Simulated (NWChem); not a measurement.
Molecule: AlH5SO3; SMILES of its parts S.[OH][Al]([OH])[OH]

```xyz
10

Al    -0.0298     0.6668     0.0450
O      1.6351     0.8315     0.4993
H      2.2216     1.3549    -0.0692
O     -0.5650     1.5524    -1.3357
H     -1.5075     1.5996    -1.5564
O     -1.1138     0.2210     1.3577
H     -1.1218     0.7429     2.1765
S      0.0292    -1.8695    -0.3923
H      1.2703    -1.7220     0.1581
H     -0.5931    -1.5719     0.8123
```
Atoms are numbered in this order, from 1.

Computed with NWChem. Structure relaxed at the PBE-D3(BJ)/def2-SVP level.

Problem. Order these runs by computing time, cheapest first, and give rough ratios: PBE0/pcseg-1; PBE0/STO-3G; PBE0/pcseg-2.

Solution. PBE0/STO-3G (1), PBE0/pcseg-1 (4), PBE0/pcseg-2 (10). Ratios are rough, from one shared machine; the cheapest took around 2.1 core-seconds (rough). What differs between the cheapest and the dearest: highest occupied level (eV) -2.76 → -8.36; orbital gap (eV) 8.71 → 8.10; dipole (D) 1.04 → 1.19.
